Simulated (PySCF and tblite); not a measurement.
Results of a calculation; reference values are marked as such.
## Rotation: stationary points, barriers and rates

System: C8H5NO, numbered as in [N:1]#[C:2][c:3]1[cH:4][cH:5][c:6]([CH:7]=[O:8])[cH:9][cH:10]1.

Motion: rotation about the C6–C7 bond (torsion C5–C6–C7–O8 from 0° to 180°, rising). The path came from a restrained scan, a climbing-image band and a saddle search at GFN2-xTB; energies are PBE0/pcSseg-1 + D3(BJ)//GFN2-xTB, thermal terms GFN2-xTB. Rate constants are transition-state-theory values, counting equivalent paths, without tunnelling. Shieldings: GIAO at the same DFT level; methyl-like tops are averaged, other torsions stay as in the two minima; line shapes leave out couplings. Programs: tblite and PySCF.

```
 point  symmetry  E(GFN2) kcal/mol  E(DFT) kcal/mol  ZPE change kcal/mol  lowest mode cm⁻¹  dipole D
 start        Cs               0.0              0.0                 0.00                68      2.47
saddle        Cs               5.1              9.2                -0.40              130i      3.01
   end        Cs               0.0              0.0                 0.00                68      2.47
```

```json
{
 "Electronic barrier": "9.2 kcal/mol",
 "Barrier with zero-point energy": "8.8 kcal/mol",
 "ΔH‡ (298 K)": "8.5 kcal/mol",
 "ΔS‡ (298 K, symmetry apart)": "-2.3 cal/(mol K)",
 "Paths": "2 equivalent paths",
 "End point": "the same structure with atoms interchanged, or its mirror image",
 "Mean lifetime of the start against this motion at 298 K": "410 ns",
 "Cost": "120 s on 1 thread of Arm Neoverse N1, shared host (rough), peak memory 1 GiB, launched as `OMP_NUM_THREADS=1 python ens_run.py task.json out`"
}
```

```
T/K  ΔG‡ kcal/mol    k s⁻¹
150           8.9     0.66
200           9.0     1300
250           9.1  1.3×10⁵
298           9.2  2.4×10⁶
350           9.3  2.4×10⁷
400           9.4  1.3×10⁸
500           9.6  1.3×10⁹
```

ΔG and ΔG‡ leave out symmetry numbers and mirror images; rates count paths: 2 out.

Sites that the motion interchanges:

```json
{"nucleus": "¹³C", "site": "C5", "ppm": "134.4", "scale": "δ against TMS"}
{"nucleus": "¹³C", "site": "C9", "ppm": "139.4", "scale": "δ against TMS"}
{"nucleus": "¹H", "site": "H on C5", "ppm": "8.63", "scale": "δ against TMS"}
{"nucleus": "¹H", "site": "H on C9", "ppm": "7.99", "scale": "δ against TMS"}
```

```json
{"nucleus": "¹³C", "sites": "C5 / C9", "¹H MHz": "200", "spread Hz": "249", "coalescence K": "193", "k there s⁻¹": "555"}
{"nucleus": "¹³C", "sites": "C5 / C9", "¹H MHz": "250", "spread Hz": "312", "coalescence K": "195", "k there s⁻¹": "691"}
{"nucleus": "¹³C", "sites": "C5 / C9", "¹H MHz": "400", "spread Hz": "499", "coalescence K": "199", "k there s⁻¹": "1110"}
{"nucleus": "¹H", "sites": "H on C5 / H on C9", "¹H MHz": "200", "spread Hz": "128", "coalescence K": "188", "k there s⁻¹": "284"}
{"nucleus": "¹H", "sites": "H on C5 / H on C9", "¹H MHz": "250", "spread Hz": "159", "coalescence K": "189", "k there s⁻¹": "354"}
{"nucleus": "¹H", "sites": "H on C5 / H on C9", "¹H MHz": "400", "spread Hz": "255", "coalescence K": "193", "k there s⁻¹": "569"}
```
